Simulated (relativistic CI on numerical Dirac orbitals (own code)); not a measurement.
**Db18+: q coefficients and field-shift factors**

Computed by Dirac-Coulomb-Breit CI, KLI orbitals optimised for each configuration, derivatives by finite differences, unscaled Slater integrals, QED left out (own radial code, finite nucleus).

CI space (outside the closed core [Xe] 4f14 5d10 6s2): 5f⁷. The list is cut by size and lacks configurations that can hold low levels.

With x = (α/α₀)² − 1 an excitation energy changes as ω = ω₀ + qx; K = 2q/ω₀ is the relative enhancement. Terms are leading LS components, so labels can repeat. The field-shift factor is F = δν/δ⟨r²⟩ for the transition from the lowest level.

Lowest level 5f⁷ ⁸S°7/2.

| Level | ω₀ (cm⁻¹) | q (cm⁻¹) | F (GHz/fm²) |
| --- | --- | --- | --- |
| 5f⁷ ⁸S°7/2 | 27937.7 | -15900 | -5.93 |
| 5f⁷ ⁶P°5/2 | 43062.0 | -566.4 | 4.79 |
| 5f⁷ ⁶I°9/2 | 46218.4 | -4305 | 3.03 |
| 5f⁷ ⁶I°7/2 | 46686.0 | 6957 | 9.6 |
| 5f⁷ ⁶P°3/2 | 51436.3 | 8052 | 10.8 |
| 5f⁷ ⁶I°17/2 | 51715.7 | -240.2 | 6.15 |
| 5f⁷ ⁶I°11/2 | 54599.3 | 3341 | 8.49 |
| 5f⁷ ⁶I°13/2 | 57476.7 | 4860 | 9.74 |
| 5f⁷ ⁶I°9/2 | 59307.9 | 8097 | 11.8 |
| 5f⁷ ⁶I°15/2 | 59963.9 | 11030 | 13.6 |
| 5f⁷ ⁴D°7/2 | 62977.2 | 5472 | 10.7 |
| 5f⁷ ⁴G°5/2 | 66947.8 | 5143 | 11 |
| 5f⁷ ⁶G°11/2 | 70447.4 | 4012 | 10.7 |

At this charge energies of transitions that change n are usually good to better than 1 %, and those within a shell (Δn = 0) to a few per cent. Terms inside the open d or f shell come out 10 to 20 % too wide with unscaled integrals.

Which transition from the lowest level has the largest |K|?

5f⁷ ⁸S°7/2 at 27937.7 cm⁻¹, K = -1.14.
